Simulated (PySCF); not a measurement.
# Electron correlation in Ac(59+) (actinium, charge +59)

Starting occupation: [Ar] 3d10 4s2. Computed with PySCF 2.14 in an even-tempered Gaussian basis (18 s from 4.4 bohr⁻², ratio 2.6; 15 p from 5.7 bohr⁻², ratio 2.6; 10 d from 5.7 bohr⁻², ratio 2.6; 6 f from 5.9 bohr⁻², ratio 2.8), with X2C-1e with screened-nucleus spin-orbit coupling, Gaussian nucleus. Frozen: [Ar]; 12 electrons correlated; the 90 highest virtual spinors left out.

MP2 pair energies summed by pair of shells (mhartree):

| pair | energy | share (%) |
| --- | --- | --- |
| 3d3/2-3d5/2 | -191.19 | 34.8 |
| 3d5/2-3d5/2 | -135.22 | 24.6 |
| 4s1/2-4s1/2 | -66.00 | 12.0 |
| 3d5/2-4s1/2 | -60.31 | 11.0 |
| 3d3/2-3d3/2 | -58.49 | 10.6 |
| 3d3/2-4s1/2 | -38.54 | 7.0 |

Total MP2 correlation energy: -549.76 mhartree.

The virtual space was cut to 68 spinors, which keep -529.94 of the -549.76 mhartree of MP2 correlation.

```
  level  correlation energy (mhartree)
   CCSD                        -533.00
    (T)                          -0.52
CCSD(T)                        -533.52
```

Diagnostics: T1 = 8.7e-05, largest double amplitude 0.061.

Cost of the coupled-cluster step: of the order of 110 core-seconds, for 12 occupied and 68 virtual spinors.

Iterations:

```
Init t2, MP2 energy = -0.529939980829759
CCSD nocc = 12, nmo = 80
Init t2, MP2 energy = -0.529939980829759
Init E_corr(GCCSD) = -0.529939980829759
cycle = 1  E_corr(GCCSD) = -0.530265212833937  dE = -0.000325232004  norm(t1,t2) = 0.0107893
cycle = 2  E_corr(GCCSD) = -0.532221301128888  dE = -0.00195608829  norm(t1,t2) = 0.00335896
cycle = 3  E_corr(GCCSD) = -0.532999367421824  dE = -0.000778066293  norm(t1,t2) = 0.0010588
cycle = 4  E_corr(GCCSD) = -0.532998102402225  dE = 1.2650196e-06  norm(t1,t2) = 9.15086e-06
cycle = 5  E_corr(GCCSD) = -0.532997818626405  dE = 2.83775819e-07  norm(t1,t2) = 2.12156e-07
cycle = 6  E_corr(GCCSD) = -0.532997827344014  dE = -8.71760852e-09  norm(t1,t2) = 7.07621e-09
GCCSD converged
E(GCCSD) = -22851.91183404433  E_corr = -0.5329978273440139
```

The coupled-cluster values are those of the cut space; adding the MP2 remainder, -19.82 mhartree, estimates the full space.

At this charge the one-electron X2C treatment keeps the bare 1/r₁₂, with no two-electron picture change or Breit term. The effect here is smaller than on the frozen 1s shell.
